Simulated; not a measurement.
Relaxation of H8O2Si3 (intended: SMILES O[SiH2][Si@H](O)[SiH3]; positions of O1 and Si3 exchanged). Method: B3LYP (VWN5)/def2-TZVP, restricted as run.

Input:
```yaml
crystal:
  periodic: [false, false, false]
  atoms:
    - { symbol: O, position_ang: [-0.1229, -1.0293, -0.0269] }
    - { symbol: Si, position_ang: [1.7775, 0.1276, 0.1699] }
    - { symbol: Si, position_ang: [1.711, 1.5133, -0.8404] }
    - { symbol: O, position_ang: [-0.3367, -1.5149, -1.6593] }
    - { symbol: Si, position_ang: [-1.8318, 0.2626, 0.6026] }
    - { symbol: H, position_ang: [0.9808, 2.0645, -0.4613] }
    - { symbol: H, position_ang: [1.9506, 0.5455, 1.5691] }
    - { symbol: H, position_ang: [2.9082, -0.7203, -0.235] }
    - { symbol: H, position_ang: [-0.064, -2.2185, 0.8356] }
    - { symbol: H, position_ang: [-0.3651, -0.6682, -2.1724] }
    - { symbol: H, position_ang: [-1.637, 0.6793, 1.9991] }
    - { symbol: H, position_ang: [-1.883, 1.4509, -0.2617] }
    - { symbol: H, position_ang: [-3.0875, -0.4924, 0.4806] }
basis:
  gaussian: { orbitals: def2-TZVP }
hamiltonian:
  xc: b3lyp5
magnetization:
  spin_polarized: false
relax:
  f_tol: 0.004
  max_steps: 150
  escape_saddle: false
```

Output:

```
[...]
reference -27856.02134782 eV, -1023.6899030431 hartree; 33, 33 occupied and 188, 188 virtual orbitals, 1437 factors
relax step  48: F+E_penalty+E_count = -27856.02103430 eV  Δ(F+E_penalty+E_count) = -1.329e-4 eV  max|allowed force component| = 1.754e-2 eV/Å  Δτ_max = 0.0180 Å  (31 SCF iters, accepted)
these checks for a lower state are left out or cut short: starts, cluster_reference, orbital_swaps, neighbouring_geometries, increment
integrals: 0.17 GiB planned
1437 factors; their error is unknown
mean field: 1.44 GiB planned
mean field -27856.02114195 eV, -1023.6898954775 hartree, gradient 1.5e-5 eV, S^2 0.000000; 0 other end points of the search recorded, 0 dependent functions left out
the calculation of the forces begins
reference -27856.02145511 eV, -1023.6899069859 hartree; 33, 33 occupied and 188, 188 virtual orbitals, 1437 factors
relax step  49: F+E_penalty+E_count = -27856.02114195 eV  Δ(F+E_penalty+E_count) = -1.076e-4 eV  max|allowed force component| = 1.509e-2 eV/Å  Δτ_max = 0.0268 Å  (32 SCF iters, accepted)
these checks for a lower state are left out or cut short: starts, cluster_reference, orbital_swaps, neighbouring_geometries, increment
integrals: 0.17 GiB planned
1437 factors; their error is unknown
mean field: 1.44 GiB planned
mean field -27856.02120758 eV, -1023.6898978893 hartree, gradient 1.5e-5 eV, S^2 0.000000; 0 other end points of the search recorded, 0 dependent functions left out
the calculation of the forces begins
reference -27856.02152040 eV, -1023.6899093853 hartree; 33, 33 occupied and 188, 188 virtual orbitals, 1437 factors
relax step  50: F+E_penalty+E_count = -27856.02120758 eV  Δ(F+E_penalty+E_count) = -6.563e-5 eV  max|allowed force component| = 1.636e-2 eV/Å  Δτ_max = 0.0260 Å  (31 SCF iters, accepted)
these checks for a lower state are left out or cut short: starts, cluster_reference, orbital_swaps, neighbouring_geometries, increment
integrals: 0.17 GiB planned
1437 factors; their error is unknown
mean field: 1.44 GiB planned
mean field evaluation 384: about -27855.9387 eV, gradient 5.5e-1 eV
mean field -27856.02124090 eV, -1023.6898991136 hartree, gradient 1.5e-5 eV, S^2 0.000000; 0 other end points of the search recorded, 0 dependent functions left out
the calculation of the forces begins
reference -27856.02155351 eV, -1023.6899106021 hartree; 33, 33 occupied and 188, 188 virtual orbitals, 1437 factors
relax step  51: F+E_penalty+E_count = -27856.02124090 eV  Δ(F+E_penalty+E_count) = -3.331e-5 eV  max|allowed force component| = 1.027e-2 eV/Å  Δτ_max = 0.0158 Å  (32 SCF iters, accepted)
these checks for a lower state are left out or cut short: starts, cluster_reference, orbital_swaps, neighbouring_geometries, increment
integrals: 0.17 GiB planned
1437 factors; their error is unknown
mean field: 1.44 GiB planned
mean field -27856.02126206 eV, -1023.6898998912 hartree, gradient 1.5e-5 eV, S^2 0.000000; 0 other end points of the search recorded, 0 dependent functions left out
the calculation of the forces begins
reference -27856.02157457 eV, -1023.6899113759 hartree; 33, 33 occupied and 188, 188 virtual orbitals, 1437 factors
relax step  52: F+E_penalty+E_count = -27856.02126206 eV  Δ(F+E_penalty+E_count) = -2.116e-5 eV  max|allowed force component| = 6.748e-3 eV/Å  Δτ_max = 0.0085 Å  (32 SCF iters, accepted)
these checks for a lower state are left out or cut short: starts, cluster_reference, orbital_swaps, neighbouring_geometries, increment
integrals: 0.17 GiB planned
1437 factors; their error is unknown
mean field: 1.44 GiB planned
mean field -27856.02126689 eV, -1023.6899000689 hartree, gradient 1.5e-5 eV, S^2 0.000000; 0 other end points of the search recorded, 0 dependent functions left out
the calculation of the forces begins
reference -27856.02157923 eV, -1023.6899115470 hartree; 33, 33 occupied and 188, 188 virtual orbitals, 1437 factors
relax step  53: F+E_penalty+E_count = -27856.02126689 eV  Δ(F+E_penalty+E_count) = -4.835e-6 eV  max|allowed force component| = 1.214e-2 eV/Å  Δτ_max = 0.0117 Å  (32 SCF iters, accepted)
these checks for a lower state are left out or cut short: starts, cluster_reference, orbital_swaps, neighbouring_geometries, increment
integrals: 0.17 GiB planned
1437 factors; their error is unknown
mean field: 1.44 GiB planned
mean field -27856.02128768 eV, -1023.6899008330 hartree, gradient 2.3e-5 eV, S^2 0.000000; 0 other end points of the search recorded, 0 dependent functions left out
the calculation of the forces begins
reference -27856.02160008 eV, -1023.6899123133 hartree; 33, 33 occupied and 188, 188 virtual orbitals, 1437 factors
relax step  54: F+E_penalty+E_count = -27856.02128768 eV  Δ(F+E_penalty+E_count) = -2.079e-5 eV  max|allowed force component| = 6.703e-3 eV/Å  Δτ_max = 0.0053 Å  (25 SCF iters, accepted)
these checks for a lower state are left out or cut short: starts, cluster_reference, orbital_swaps, neighbouring_geometries, increment
integrals: 0.17 GiB planned
1437 factors; their error is unknown
mean field: 1.44 GiB planned
mean field evaluation 416: about -27856.0213 eV, gradient 1.6e-5 eV
mean field -27856.02129266 eV, -1023.6899010160 hartree, gradient 1.6e-5 eV, S^2 0.000000; 0 other end points of the search recorded, 0 dependent functions left out
the calculation of the forces begins
reference -27856.02160502 eV, -1023.6899124948 hartree; 33, 33 occupied and 188, 188 virtual orbitals, 1437 factors
relax step  55: F+E_penalty+E_count = -27856.02129266 eV  Δ(F+E_penalty+E_count) = -4.981e-6 eV  max|allowed force component| = 4.276e-3 eV/Å  Δτ_max = 0.0024 Å  (24 SCF iters, accepted)
these checks for a lower state are left out or cut short: starts, cluster_reference, orbital_swaps, neighbouring_geometries, increment
integrals: 0.17 GiB planned
1437 factors; their error is unknown
mean field: 1.44 GiB planned
mean field -27856.02129626 eV, -1023.6899011482 hartree, gradient 1.5e-5 eV, S^2 0.000000; 0 other end points of the search recorded, 0 dependent functions left out
the calculation of the forces begins
reference -27856.02160856 eV, -1023.6899126248 hartree; 33, 33 occupied and 188, 188 virtual orbitals, 1437 factors
relax step  56: F+E_penalty+E_count = -27856.02129626 eV  Δ(F+E_penalty+E_count) = -3.596e-6 eV  max|allowed force component| = 4.098e-3 eV/Å  Δτ_max = 0.0028 Å  (25 SCF iters, accepted)
these checks for a lower state are left out or cut short: starts, cluster_reference, orbital_swaps, neighbouring_geometries, increment
integrals: 0.17 GiB planned
1437 factors; their error is unknown
mean field: 1.44 GiB planned
mean field -27856.02130235 eV, -1023.6899013719 hartree, gradient 2.3e-5 eV, S^2 0.000000; 0 other end points of the search recorded, 0 dependent functions left out
the calculation of the forces begins
reference -27856.02161466 eV, -1023.6899128491 hartree; 33, 33 occupied and 188, 188 virtual orbitals, 1437 factors
relax step  57: F+E_penalty+E_count = -27856.02130235 eV  Δ(F+E_penalty+E_count) = -6.088e-6 eV  max|allowed force component| = 2.566e-3 eV/Å  Δτ_max = 0.0021 Å  (24 SCF iters, accepted)
integrals: 0.17 GiB planned
1437 factors; their error is unknown
mean field: 1.44 GiB planned
mean field evaluation 448: about -27856.0213 eV, gradient 4.2e-5 eV
mean field -27856.02130235 eV, -1023.6899013719 hartree, gradient 2.2e-5 eV, S^2 0.000000; 1 other end points of the search recorded, 0 dependent functions left out
the calculation of the forces begins
reference -27856.02161466 eV, -1023.6899128491 hartree; 33, 33 occupied and 188, 188 virtual orbitals, 1437 factors
Total energy: -27856.02161466 eV, -1023.6899128491 hartree
Atom 0 at    -0.349825    -0.137456     0.341884 Å, force    -0.001887     0.000151    -0.001312 eV/Å
Atom 1 at     1.324157     0.200856     0.494323 Å, force     0.002566    -0.000410     0.000087 eV/Å
Atom 2 at     2.014279     0.353184    -1.819904 Å, force     0.000851     0.002067     0.000289 eV/Å
Atom 3 at     0.138752    -0.325067    -2.238379 Å, force    -0.000564    -0.002404    -0.002372 eV/Å
Atom 4 at    -1.637568    -0.180641     1.381713 Å, force     0.001695    -0.000186    -0.001767 eV/Å
Atom 5 at     1.466401     1.767801    -1.870408 Å, force     0.001245    -0.000288    -0.000101 eV/Å
Atom 6 at     1.451366     1.407532     1.361435 Å, force     0.000001     0.000244    -0.000249 eV/Å
Atom 7 at     1.868646    -0.925595     1.306490 Å, force    -0.000703     0.000137     0.000237 eV/Å
Atom 8 at    -0.357979    -0.344686    -1.377852 Å, force    -0.001269    -0.000032     0.002173 eV/Å
Atom 9 at     0.160202    -1.216639    -2.606560 Å, force    -0.000459     0.001116     0.001047 eV/Å
Atom 10 at    -1.372423    -1.130708     2.486733 Å, force    -0.000207    -0.000864     0.001172 eV/Å
Atom 11 at    -1.895232     1.165743     1.940328 Å, force    -0.000793     0.000683     0.000918 eV/Å
Atom 12 at    -2.810678    -0.634223     0.600096 Å, force    -0.000476    -0.000213    -0.000123 eV/Å
Dipole moment:    -0.516028    -0.400764     0.006331 e Å
```

Vibrations at the relaxed geometry, end of the output:

```
Atom 5 at     1.466401     1.767801    -1.870408 Å, force     0.001084    -0.000239    -0.000053 eV/Å
Atom 6 at     1.451366     1.407532     1.361435 Å, force    -0.000070     0.000089    -0.000121 eV/Å
Atom 7 at     1.868646    -0.925595     1.306490 Å, force    -0.000690     0.000187     0.000191 eV/Å
Atom 8 at    -0.357979    -0.344686    -1.377852 Å, force    -0.001390    -0.000067     0.002231 eV/Å
Atom 9 at     0.160202    -1.216639    -2.606560 Å, force    -0.000435     0.001142     0.001103 eV/Å
Atom 10 at    -1.372423    -1.130708     2.486733 Å, force    -0.000253    -0.000833     0.001224 eV/Å
Atom 11 at    -1.895232     1.165743     1.940328 Å, force    -0.000891     0.000705     0.000909 eV/Å
Atom 12 at    -2.810678    -0.634223     0.600096 Å, force    -0.000520    -0.000155    -0.000045 eV/Å
Dipole moment:    -0.516016    -0.400775     0.006339 e Å
Vibrations: 43.02 56.41 95.82 111.70 218.93 260.90 347.41 366.82 407.09 409.51 569.41 610.69 681.32 703.61 733.70 751.85 783.48 861.22 915.29 960.08 963.75 973.89 991.49 1007.20 1616.41 2035.31 2165.12 2167.04 2231.55 2233.60 2237.41 3251.62 3817.07 cm⁻¹, zero-point energy 2.205662 eV
```

Outcome: it rearranges (lost O1–H6, Si3–Si5, Si3–H9; formed O1–Si5, Si3–H6, O4–H9); minimum. Another start of this set ends 24.3 kcal/mol lower at this level (the intended structure, SMILES O[SiH2][Si@H](O)[SiH3]; C1). Bonds are judged by distance (1.2 times the sum of covalent radii, 1.32 for bridging hydrogen, 1.5 where pieces are held stiffly; atoms across a flat four-ring of two O, N, S or halogen bridges, and doubly bridged s-block atoms, are not joined). Atom labels in these lines count from 1, the log counts from 0.
